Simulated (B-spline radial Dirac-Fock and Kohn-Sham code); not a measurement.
# Form factor and incoherent scattering function of Ba³⁺

System: barium as Ba³⁺ in the configuration [Kr] 4d10 5s2 5p5.

These are calculated numbers from a radial B-spline solver; the model is Dirac-Fock orbitals of the configuration average with a finite nucleus. f₀ is the Fourier transform of the spherical electron density, S the Waller-Hartree incoherent function, and s = sin θ/λ. The electron scattering factor follows from the Mott-Bethe formula f_e = 0.023934 Å⁻¹·(Z − f₀)/s².

| s (Å⁻¹) | f₀ | S | f_e (Å) |
| --- | --- | --- | --- |
| 0 | 53.000 | 0.000 | – |
| 0.1 | 50.378 | 2.587 | 13.456 |
| 0.12 | 49.351 | 3.502 | 11.052 |
| 0.15 | 47.631 | 4.939 | 8.903 |
| 0.18 | 45.788 | 6.384 | 7.544 |
| 0.21 | 43.911 | 7.793 | 6.561 |
| 0.26 | 40.882 | 10.015 | 5.353 |
| 0.31 | 38.112 | 12.046 | 4.455 |
| 0.38 | 34.729 | 14.528 | 3.526 |
| 0.46 | 31.436 | 16.921 | 2.778 |
| 0.56 | 27.908 | 19.546 | 2.144 |
| 0.68 | 24.359 | 22.458 | 1.638 |
| 0.82 | 21.134 | 25.596 | 1.241 |
| 1 | 18.223 | 29.116 | 0.904 |
| 1.21 | 15.856 | 32.354 | 0.656 |
| 1.47 | 13.442 | 35.296 | 0.471 |
| 1.78 | 10.815 | 37.943 | 0.341 |
| 2.15 | 8.292 | 40.448 | 0.247 |
| 2.61 | 6.343 | 42.879 | 0.174 |
| 3.16 | 5.181 | 45.062 | 0.122 |
| 3.83 | 4.362 | 47.001 | 0.084 |
| 4.65 | 3.492 | 48.655 | 0.058 |
| 5.63 | 2.594 | 49.925 | 0.040 |

f₀ starts at the number of electrons, 53, and has fallen to half at s ≈ 0.61 Å⁻¹. The sum of ⟨r²⟩ over the electrons is 38.57 bohr². For an ion f_e diverges as s goes to zero, because of the net charge.
